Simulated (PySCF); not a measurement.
Isomers of C7H9NO, from PBE0-D3(BJ)/def2-SVP geometry optimisation, gas phase in PySCF. One conformer each, no zero-point energy, no frequencies.

Question: Which is lowest in electronic energy at this level?
A. `[CH2:1]=[CH:2][C:3]([CH:4]=[CH2:5])=[N:6][C:7]([CH3:8])=[O:9]` with C1–C2–C3–C4 169°, C2–C3–C4–C5 -14°, C3–N6–C7–C8 -120°: A = 2187, B = 1192, C = 878.8 MHz, dipole 3.51 D
B. `[CH3:1][O:2][CH2:3][c:4]1[cH:5][cH:6][n:7][cH:8][cH:9]1` with C1–O2–C3–C4 179°, O2–C3–C4–C5 -4°: A = 5030, B = 907.1, C = 776.2 MHz, dipole 3.66 D
C. `[N:1]#[C:2][CH2:3][C@@H:4]1[CH2:5][CH2:6][C@H:7]2[O:8][C@@H:9]12` with C2–C3–C4–C5 57°, C3–C4–C5–C6 -95°, C4–C5–C6–C7 -27°, C5–C6–C7–O8 -47°, C6–C7–O8–C9 99°: A = 2855, B = 1373, C = 1288 MHz, dipole 2.55 D
D. `[CH2:1]=[C:2]=[C:3]=[CH:4][CH2:5][NH:6][C:7]([CH3:8])=[O:9]` with C3–C4–C5–N6 -119°, C4–C5–N6–C7 -112°, C5–N6–C7–C8 178°: A = 6314, B = 534.5, C = 512.1 MHz, dipole 3.45 D
E. `[CH3:1][O:2][c:3]1[cH:4][cH:5][cH:6][c:7]([NH2:8])[cH:9]1` with C1–O2–C3–C4 -1° (m-anisidine): A = 3617, B = 1135, C = 869.4 MHz, dipole 1.00 D
F. `[N:1]#[C:2][C@@H:3]1[CH2:4][CH2:5][C@H:6]2[O:7][C@H:8]2[CH2:9]1` with C2–C3–C4–C5 -60°, C3–C4–C5–C6 -51°, C4–C5–C6–O7 -48°, C5–C6–O7–C8 112°: A = 2891, B = 1415, C = 1282 MHz, dipole 2.13 D

Answer: E. That is m-anisidine (`c1c(N)cccc1OC`), 13.1 kcal/mol below the next.

```csv
SMILES,mapped SMILES,E (Eh),relative (kcal/mol),relative (kJ/mol),dipole (D)
COc1cccc(N)c1,[CH3:1][O:2][c:3]1[cH:4][cH:5][cH:6][c:7]([NH2:8])[cH:9]1,-401.39145,0.0,0.0,1.00
COCc1ccncc1,[CH3:1][O:2][CH2:3][c:4]1[cH:5][cH:6][n:7][cH:8][cH:9]1,-401.37062,13.1,54.7,3.66
N#C[C@@H]1CC[C@H]2O[C@H]2C1,[N:1]#[C:2][C@@H:3]1[CH2:4][CH2:5][C@H:6]2[O:7][C@H:8]2[CH2:9]1,-401.35158,25.0,104.7,2.13
N#CC[C@@H]1CC[C@H]2O[C@@H]12,[N:1]#[C:2][CH2:3][C@@H:4]1[CH2:5][CH2:6][C@H:7]2[O:8][C@@H:9]12,-401.34581,28.6,119.8,2.55
C=CC(C=C)=NC(C)=O,[CH2:1]=[CH:2][C:3]([CH:4]=[CH2:5])=[N:6][C:7]([CH3:8])=[O:9],-401.33249,37.0,154.8,3.51
C=C=C=CCNC(C)=O,[CH2:1]=[C:2]=[C:3]=[CH:4][CH2:5][NH:6][C:7]([CH3:8])=[O:9],-401.31053,50.8,212.5,3.45
```

As drawn, the lowest has an aromatic ring, which the highest lacks; the highest has a C=O bond, cumulated double bonds and a C(=O)–N unit, which the lowest lacks.

Run times: 6 timed runs behind this (PBE0-D3(BJ)/def2-SVP geometry optimisation; inputs of 18 atoms) needed 56 s to 6.3 min of wall time each (median 1.9 min), on one thread of Intel Xeon Platinum 8559C (where recorded). Some hosts were shared with other jobs.
